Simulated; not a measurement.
Born–Oppenheimer molecular dynamics of BClFH2N (6 atoms, charge 0, multiplicity 1). It goes on from the last frame of an earlier run, with new velocities.

All numbers below come from RKS PBE/def2-SVP.

* ensemble: NVT, Langevin thermostat
* time step: 0.5 fs
* steps asked: 166
* set temperature: 300 K
* friction: 0.005 /fs
* temperature schedule: 41 steps to 300 K, then 125 steps to 600 K
* seed: 751648

Frames 0.5 fs apart, positions in Å, forces in eV/Å.

Velocities at 15 fs (Å/ps):

```
B 3.87 -3.86 2.99
Cl -3.25 0.97 0.08
F 1.07 -4.64 1.11
N -2.35 0.61 -3.78
H 18.30 44.79 22.26
H 0.54 26.89 6.15
```

```xyz
6
Properties=species:S:1:pos:R:3:forces:R:3 time_fs=15 energy_less_start_eV=-0.092 T=347
B -0.082 -0.008 -0.040 1.52 0.60 0.53
Cl -0.045 -0.421 1.734 -0.03 0.13 -0.83
F 1.098 0.359 -0.624 -0.82 -0.53 0.38
N -1.276 0.070 -0.729 -2.26 -0.70 2.23
H -2.193 -0.124 -0.256 1.19 0.09 0.02
H -1.511 0.125 -1.676 0.41 0.41 -2.34
6
Properties=species:S:1:pos:R:3:forces:R:3 time_fs=15.5 energy_less_start_eV=-0.113 T=364
B -0.080 -0.010 -0.038 1.32 0.64 0.38
Cl -0.047 -0.421 1.734 -0.03 0.12 -0.80
F 1.098 0.356 -0.623 -0.77 -0.53 0.38
N -1.278 0.070 -0.731 -1.76 -0.64 2.35
H -2.183 -0.102 -0.245 0.89 0.00 0.07
H -1.510 0.139 -1.676 0.35 0.41 -2.37
6
Properties=species:S:1:pos:R:3:forces:R:3 time_fs=16 energy_less_start_eV=-0.145 T=407
B -0.078 -0.012 -0.036 1.12 0.67 0.23
Cl -0.048 -0.420 1.734 -0.03 0.11 -0.77
F 1.098 0.354 -0.622 -0.72 -0.53 0.37
N -1.279 0.070 -0.732 -1.25 -0.55 2.10
H -2.170 -0.080 -0.234 0.51 -0.09 0.15
H -1.508 0.153 -1.682 0.36 0.39 -2.07
6
Properties=species:S:1:pos:R:3:forces:R:3 time_fs=16.5 energy_less_start_eV=-0.177 T=463
B -0.075 -0.014 -0.035 0.92 0.70 0.07
Cl -0.050 -0.420 1.734 -0.02 0.10 -0.73
F 1.098 0.351 -0.621 -0.66 -0.53 0.36
N -1.281 0.070 -0.733 -0.73 -0.43 1.58
H -2.156 -0.057 -0.223 0.07 -0.17 0.26
H -1.505 0.169 -1.692 0.42 0.33 -1.53
6
Properties=species:S:1:pos:R:3:forces:R:3 time_fs=17 energy_less_start_eV=-0.200 T=486
B -0.073 -0.016 -0.032 0.70 0.73 -0.08
Cl -0.051 -0.420 1.734 -0.01 0.09 -0.69
F 1.098 0.349 -0.621 -0.58 -0.53 0.34
N -1.283 0.070 -0.733 -0.21 -0.31 0.90
H -2.142 -0.034 -0.211 -0.37 -0.23 0.37
H -1.500 0.185 -1.706 0.48 0.25 -0.84
6
Properties=species:S:1:pos:R:3:forces:R:3 time_fs=17.5 energy_less_start_eV=-0.208 T=501
B -0.070 -0.018 -0.030 0.47 0.76 -0.23
Cl -0.052 -0.420 1.733 -0.01 0.07 -0.64
F 1.098 0.346 -0.620 -0.50 -0.52 0.32
N -1.285 0.070 -0.733 0.25 -0.20 0.21
H -2.129 -0.012 -0.199 -0.75 -0.26 0.46
H -1.494 0.202 -1.721 0.54 0.14 -0.11
6
Properties=species:S:1:pos:R:3:forces:R:3 time_fs=18 energy_less_start_eV=-0.202 T=515
B -0.067 -0.020 -0.028 0.22 0.77 -0.37
Cl -0.054 -0.419 1.733 0.00 0.06 -0.59
F 1.097 0.343 -0.619 -0.40 -0.51 0.30
N -1.287 0.070 -0.733 0.60 -0.10 -0.38
H -2.118 0.010 -0.185 -0.99 -0.26 0.48
H -1.486 0.220 -1.736 0.56 0.03 0.57
6
Properties=species:S:1:pos:R:3:forces:R:3 time_fs=18.5 energy_less_start_eV=-0.187 T=480
B -0.063 -0.021 -0.026 -0.02 0.78 -0.49
Cl -0.056 -0.419 1.733 0.01 0.05 -0.54
F 1.097 0.340 -0.618 -0.30 -0.49 0.26
N -1.288 0.070 -0.733 0.83 -0.03 -0.78
H -2.110 0.032 -0.170 -1.09 -0.24 0.41
H -1.477 0.237 -1.750 0.56 -0.08 1.14
6
Properties=species:S:1:pos:R:3:forces:R:3 time_fs=19 energy_less_start_eV=-0.169 T=470
B -0.060 -0.023 -0.024 -0.27 0.79 -0.59
Cl -0.057 -0.419 1.732 0.03 0.03 -0.49
F 1.096 0.337 -0.618 -0.19 -0.47 0.23
N -1.290 0.070 -0.733 0.92 0.03 -0.95
H -2.105 0.053 -0.153 -1.01 -0.21 0.24
H -1.466 0.254 -1.761 0.52 -0.17 1.58
6
Properties=species:S:1:pos:R:3:forces:R:3 time_fs=19.5 energy_less_start_eV=-0.151 T=436
B -0.057 -0.024 -0.022 -0.51 0.78 -0.67
Cl -0.058 -0.419 1.732 0.04 0.02 -0.45
F 1.096 0.334 -0.617 -0.07 -0.45 0.19
N -1.291 0.070 -0.733 0.87 0.07 -0.89
H -2.103 0.073 -0.136 -0.78 -0.18 -0.04
H -1.454 0.271 -1.768 0.45 -0.25 1.87
6
Properties=species:S:1:pos:R:3:forces:R:3 time_fs=20 energy_less_start_eV=-0.136 T=417
B -0.054 -0.025 -0.020 -0.76 0.77 -0.74
Cl -0.060 -0.419 1.732 0.05 0.01 -0.40
F 1.095 0.330 -0.616 0.05 -0.43 0.14
N -1.293 0.071 -0.734 0.74 0.10 -0.63
H -2.103 0.093 -0.118 -0.45 -0.16 -0.38
H -1.442 0.287 -1.772 0.37 -0.29 2.01
6
Properties=species:S:1:pos:R:3:forces:R:3 time_fs=20.5 energy_less_start_eV=-0.121 T=404
B -0.050 -0.026 -0.018 -1.00 0.76 -0.79
Cl -0.061 -0.419 1.731 0.06 0.00 -0.36
F 1.095 0.327 -0.615 0.18 -0.40 0.09
N -1.294 0.071 -0.734 0.61 0.11 -0.24
H -2.104 0.112 -0.101 -0.12 -0.17 -0.72
H -1.429 0.302 -1.770 0.27 -0.31 2.01
```

Of the whole run (83 fs, mean temperature of the second half 500 K): The schedule's set-point averaged 500 K over the second half and the system 500 K. A run of 0.083 ps of so small a system gives no equilibrium averages.

Run time: 3.4 min on 1 thread of Arm Neoverse V2, on a shared host, peak memory 0.11 GiB.
